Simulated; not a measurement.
Abridged output of a molecular run:

```
Functional definition: HF
1781 factors; integrals over basis functions are off by at most 1.0e-3 eV
mean field evaluation 1: about -20369.8333 eV, gradient 4.7e1 eV
mean field evaluation 2: about -20369.9753 eV, gradient 4.8e1 eV
mean field evaluation 4: about -20374.0575 eV, gradient 3.0e0 eV
mean field evaluation 8: about -20374.1144 eV, gradient 3.0e-1 eV
mean field -20374.11470332 eV, -748.7349052760 hartree, gradient 5.9e-6 eV, S^2 0.000000; 0 other end points of the search recorded, 0 dependent functions left out
11 core orbitals not correlated: weight in the atoms' cores, before any rotation towards them, 1.000 or more for the frozen orbitals, at most 0.000 for the correlated occupied ones
reference -20374.11470332 eV, -748.7349052760 hartree; 26, 26 occupied and 198, 198 virtual orbitals, 1781 factors
second order -40.58907928 eV of doubles, -0.00000000 eV of singles
cycle   1  -38.82277591 eV  change     1.8e0 eV  update   1.4e-1
cycle   2  -39.69028990 eV  change   -8.7e-1 eV  update   4.4e-2
cycle   3  -39.88253413 eV  change   -1.9e-1 eV  update   2.2e-2
cycle   4  -39.85357082 eV  change    2.9e-2 eV  update   5.7e-3
cycle   5  -39.84587489 eV  change    7.7e-3 eV  update   2.1e-3
cycle   6  -39.84787092 eV  change   -2.0e-3 eV  update   7.2e-4
cycle   7  -39.84794987 eV  change   -7.9e-5 eV  update   2.0e-4
cycle   8  -39.84772041 eV  change    2.3e-4 eV  update   6.5e-5
cycle   9  -39.84770859 eV  change    1.2e-5 eV  update   2.3e-5
perturbative correction -1.14919644 eV, -0.0422321901 hartree
Total energy: -20415.11160834 eV, -750.2415137469 hartree
```

Its atoms:

Cartesian coordinates in Å:
```
C 0.125 0.911 0.846
Sn -0.078 -0.590 -0.626
F -1.458 -0.104 -1.851
F 1.474 -0.612 -1.737
I -0.539 -3.082 0.117
H -0.794 0.960 1.427
H 0.303 1.856 0.334
H 0.967 0.661 1.489
```

(1) Which basis set was used?
A. def2-TZVPP
B. def2-TZVPPD
C. def2-QZVPP
D. cc-pV(Q+d)Z

(2) Write the keys of the input that set method, charge and spin (a neutral closed shell needs none for the last two).

Answers

(1) A. It gives 235 functions.

(2) 
```yaml
correlation: {method: ccsd_t}
```

Wall-clock time of a run on this molecule (8 atoms): CCSD(T)/def2-TZVPP single point, 5.3 min. It ran on 4 threads of Arm Neoverse V2. The host was shared with other jobs. The program was a development build.
